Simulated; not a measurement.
Input (B3LYP-D3(BJ)/def2-TZVP):

Input:
```yaml
crystal:
  periodic: [false, false, false]
  atoms:
    - {symbol: Se, position_ang: [-0.44793558, 0.22998932, 0.38563253]}
    - {symbol: H, position_ang: [-0.79666415, -0.78921522, -0.60661944]}
    - {symbol: F, position_ang: [0.59437979, 1.07938979, -0.70922090]}
    - {symbol: H, position_ang: [0.65053441, -0.55748334, 0.94960260]}
basis:
  gaussian:
    orbitals: def2-TZVP
hamiltonian:
  xc: b3lyp
  dispersion: d3bj
total_charge: 1
relax: {f_tol: 0.002, max_steps: 150}
```

End of the output:

```
reference -68091.52908522 eV, -2502.3175397859 hartree; 22, 22 occupied and 69, 69 virtual orbitals, 653 factors
relax step   5: F+E_penalty+E_count = -68091.60519315 eV  Δ(F+E_penalty+E_count) = -2.712e-6 eV  max|allowed force component| = 4.044e-4 eV/Å  Δτ_max = 0.0005 Å  (32 SCF iters, accepted)
integrals: 0.02 GiB planned
653 factors; their error is unknown
mean field: 0.23 GiB planned
mean field evaluation 64: about -68091.5289 eV, gradient 2.3e-3 eV
mean field -68091.52890793 eV, -2502.3175332705 hartree, gradient 8.2e-6 eV, S^2 0.000000; 1 other end points of the search recorded, 0 dependent functions left out
the calculation of the forces begins
reference -68091.52908522 eV, -2502.3175397859 hartree; 22, 22 occupied and 69, 69 virtual orbitals, 653 factors
Total energy: -68091.60537044 eV, -2502.3203432160 hartree
Atom 0 at    -0.427963     0.260303     0.362705 Å, force     0.000404    -0.000094    -0.000361 eV/Å
Atom 1 at    -0.805294    -0.819429    -0.597581 Å, force     0.000166     0.000136     0.000336 eV/Å
Atom 2 at     0.588338     1.109249    -0.708371 Å, force    -0.000233    -0.000097     0.000231 eV/Å
Atom 3 at     0.645234    -0.587442     0.962643 Å, force    -0.000337     0.000056    -0.000205 eV/Å
Dipole moment:    -0.206498    -0.535924     0.271665 e Å
```
